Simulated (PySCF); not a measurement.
Job file and geometry (Å, from GFN2-xTB) of an NMR shielding run on SMILES C[Si@]1(F)C[C@@H]([GaH2])C1, C$_{4}$H$_{10}$FGaSi, PySCF, GIAO PBE0/pcSseg-1 NMR shielding, non-relativistic, gas phase; density fitting, a coarse starting grid and PySCF grid level 2 are the driver's defaults:

```
$ OMP_NUM_THREADS=1 python probes_run.py task.json out

{"job": {"kind": "nmr", "xc": "PBE0", "basis": "pcSseg-1"}, "charge": 0, "multiplicity": 1}
C     -2.696150     0.110638     0.516611
Si    -0.835490    -0.090735     0.305395
F     -0.246203     1.458004     0.800377
C      0.370149    -0.339742    -1.136730
C      1.448118    -0.631948    -0.054656
Ga     1.979809     1.256947     0.557451
C      0.538039    -1.123001     1.106815
H     -2.934000     0.392969     1.536497
H     -3.209597    -0.814257     0.287115
H     -3.073064     0.884080    -0.143994
H      0.568307     0.550685    -1.742639
H      0.195410    -1.181904    -1.805117
H      2.149562    -1.407096    -0.377185
H      2.336901     1.536158     2.057339
H      2.130705     2.409771    -0.493020
H      0.414448    -2.205173     1.124088
H      0.856057    -0.793367     2.101204
```

Q: Write the output of this run.

A: 
```
coarse grid: 64568 points
cycle   1  E = -2471.6123915834  dE =  5.143e-02  |g| = 1.127e+00  |ddm| = 3.832e+00
cycle   2  E = -2471.4989105391  dE =  1.135e-01  |g| = 1.406e+00  |ddm| = 1.497e+00
cycle   3  E = -2471.7563467426  dE = -2.574e-01  |g| = 1.447e-01  |ddm| = 9.722e-01
cycle   4  E = -2471.7596616198  dE = -3.315e-03  |g| = 5.927e-02  |ddm| = 1.437e-01
cycle   5  E = -2471.7602249871  dE = -5.634e-04  |g| = 7.595e-03  |ddm| = 4.599e-02
cycle   6  E = -2471.7602337784  dE = -8.791e-06  |g| = 2.560e-03  |ddm| = 9.039e-03
final grid: 135376 points
cycle   7  E = -2471.7602783290  dE =  3.050e-07  |g| = 3.088e-03  |ddm| = 5.039e-03
cycle   8  E = -2471.7602772717  dE =  1.057e-06  |g| = 4.026e-03  |ddm| = 5.052e-03
cycle   9  E = -2471.7602801253  dE = -2.854e-06  |g| = 4.107e-04  |ddm| = 2.862e-03
cycle  10  E = -2471.7602801614  dE = -3.607e-08  |g| = 3.847e-05  |ddm| = 3.742e-04
cycle  11  E = -2471.7602801617  dE = -2.829e-10  |g| = 7.219e-06  |ddm| = 3.842e-05
converged SCF energy = -2471.7602801617

GIAO shielding tensors (ppm)
atom      isotropic    diamagn.    paramagn.     s11        s22        s33       span
  0 C      183.452     255.428     -71.976    174.455    179.220    196.680     22.224
  1 Si     269.387     878.133    -608.746    233.380    282.309    292.471     59.090
  2 F      404.952     476.292     -71.340    378.385    401.263    435.208     56.823
  3 C      147.822     255.789    -107.967    104.079    165.550    173.837     69.757
  4 C      170.233     256.231     -85.999    158.717    167.068    184.913     26.195
  5 Ga    1328.568    2637.564   -1308.995   1288.376   1311.460   1385.869     97.493
  6 C      147.960     257.205    -109.245    104.381    165.658    173.840     69.458
  7 H       30.843      28.885       1.957     26.313     28.707     37.507     11.194
  8 H       31.384      29.318       2.066     26.886     28.657     38.610     11.725
  9 H       30.858      29.680       1.179     26.430     28.603     37.542     11.112
 10 H       29.224      32.245      -3.021     24.135     27.647     35.890     11.754
 11 H       29.208      32.345      -3.137     25.593     26.976     35.055      9.462
 12 H       29.397      32.806      -3.409     24.730     26.780     36.681     11.951
 13 H       26.121      28.761      -2.640     19.982     22.044     36.336     16.354
 14 H       26.132      28.728      -2.596     20.003     22.076     36.317     16.313
 15 H       29.218      32.223      -3.005     25.603     26.984     35.068      9.465
 16 H       29.252      31.888      -2.636     24.174     27.640     35.943     11.769
```

Relativistic effects, spin–orbit coupling among them, are left out; they matter for Ga and for the light atoms bonded to it.

Size and cost of the density-fitted run: 200 basis functions, 49 s wall time on 1 thread of an Arm Neoverse V1, shared host; peak memory 0.93 GiB.
